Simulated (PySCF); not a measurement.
B(H)(Me)2(PH3) (C2H10BP), SMILES CBC.P (of its parts, which are bonded in the computed structure), neutral, multiplicity 1. Atoms are numbered in the order given.

```xyz
14

B     -0.5925     0.4659     0.0000
H     -0.4377     1.6874     0.0000
C     -1.2165    -0.1181     1.3754
H     -2.2718     0.2042     1.4331
H     -0.7294     0.2495     2.2955
H     -1.2275    -1.2224     1.4195
C     -1.2165    -0.1181    -1.3754
H     -2.2718     0.2042    -1.4331
H     -1.2275    -1.2224    -1.4195
H     -0.7294     0.2495    -2.2955
P      1.3607    -0.0342     0.0000
H      2.1494     0.4262    -1.0841
H      1.7464    -1.4019     0.0000
H      2.1494     0.4262     1.0841
```
Charge 0, spin multiplicity 1.

The structure is a stationary point at B3LYP-D3(BJ)/def2-SVP. The structure was generated by enumeration; whether it is a known compound was not checked.

Computed with r2SCAN/def2-TZVP (PySCF).

The molecule is in vacuum.

Computed frontier levels, gap, dipole moment and polarisability:
The highest occupied level comes out as -6.80 eV and the lowest empty level comes out as -0.28 eV. The orbital gap is 6.52 eV and the dipole moment comes out as 3.47 D. The quadrupole, principal values (traceless, Buckingham form, about the centre of nuclear charge) comes out as -2.38, -1.90, 4.29 D·Å and the mean static polarisability is 71.3 bohr³ (10.56 Å³). The polarisability, principal values is 61.8, 68.7, 83.2 bohr³.
